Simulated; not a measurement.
Input (RI-MP2/def2-TZVPP):
A basis named .json is the Basis Set Exchange file of that set.

Input:
```yaml
crystal:
  periodic: [false, false, false]
  atoms:
    - {symbol: Sb, position_ang: [0.06785236, 0.04010139, 0.98563919]}
    - {symbol: Br, position_ang: [0.88206480, -1.82779314, -0.70905765]}
    - {symbol: Br, position_ang: [-0.98093538, 1.76935969, -0.72715946]}
basis:
  gaussian:
    orbitals: def2-TZVPP
    fitting: {mean_field: def2-universal-jkfit, correlation: def2-TZVPP-RIFIT.json}
total_charge: -1
magnetization: {spin_polarized: false}
correlation: {method: mp2, electrons: outside_noble_gas}
```

Output:

```
Functional definition: HF
integrals: 0.12 GiB planned
750 factors; integrals over basis functions are off by at most 6.9e-1 eV
502 factors; integrals over basis functions are off by at most 1.2e2 eV
mean field: 0.84 GiB planned
mean field evaluation 1: about -146511.4954 eV, gradient 1.7e1 eV
mean field evaluation 2: about -146512.0757 eV, gradient 9.7e0 eV
mean field evaluation 4: about -146512.2639 eV, gradient 4.4e-1 eV
mean field evaluation 8: about -146512.2650 eV, gradient 1.6e-6 eV
mean field -146512.26495078 eV, -5384.2264273613 hartree, gradient 1.6e-6 eV, S^2 0.000000; 0 other end points of the search recorded, 0 dependent functions left out
37 core orbitals not correlated
reference -146512.26495078 eV, -5384.2264273613 hartree; 10, 10 occupied and 99, 99 virtual orbitals, 502 factors
second order -11.77965193 eV of doubles, -0.00000000 eV of singles
Total energy: -146524.04460271 eV, -5384.6593215851 hartree
```
